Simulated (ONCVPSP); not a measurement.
Transferability test, ONCV potential for Am

```
Element                 : Am
Generator               : ONCVPSP 4.0.1
Type                    : optimised norm-conserving Vanderbilt (ONCV)
Functional              : LDA (Perdew-Zunger)
Relativity              : scalar-relativistic
Frozen core             : [Xe] 4f14 5d10
Valence charge          : 17
Reference configuration : 5f7 6s2 6p6 7s1.5 (charge +0.5)
Partial waves           : 6s+7s: rc 2.25 bohr, ncon 4, nbas 8, qcut 6.5 1/bohr, 2 projectors; 6p: rc 2.30 bohr, ncon 3, nbas 7, qcut 6.6 1/bohr, 2 projectors, debl 0.7 Ha; d scattering state at 0.24 Ha: rc 2.00 bohr, ncon 4, nbas 9, qcut 4.3 1/bohr, 3 projectors, debl 1.6 Ha; 5f: rc 1.65 bohr, ncon 4, nbas 9, qcut 10.9 1/bohr, 2 projectors, debl 2.8 Ha
Local potential         : polynomial inside 1.25 bohr (lpopt 5, dvloc0 1 Ha)
Core correction         : Teter function fitted to the true core (icmod 2), fcfact 0.3
```

In the p channel the program set the typed energies aside and used -0.959, 0.250 Ha. In the d channel the program set the typed energies aside and used 0.050, 1.650, 3.250 Ha.

Energies are relative to the spin-unpolarised reference configuration 5f7 6s2 6p6 7s1.5; without spin polarisation the order of configurations can differ from experiment.

| valence configuration | charge | ΔE all-electron (eV) | error AE − PS (meV) |
| --- | --- | --- | --- |
| 5f7 6s2 6p6 7s1 | +1 | 3.982 | -3.1 |
| 5f7 6s2 6p6 7s0 | +2 | 16.121 | -11 |
| 5f7 6s2 6p6 6d1 7s0 | +1 | 6.391 | -10 |

Task: What are ΔE and the potential's error for 5f7 6s2 6p6 7s2?

Result: ΔE = -2.665 eV all-electron; the error (AE − PS) is +1.9 meV.

Note: ghosts flagged at negative energy: s at -123.7 eV; GHOST(+) flagged for p at 44.3 eV, d at 155.0 eV. A true bound ghost makes a file unfit for plane-wave use.

The ONCVPSP run behind this took 6.9 s on one thread (processor not recorded).
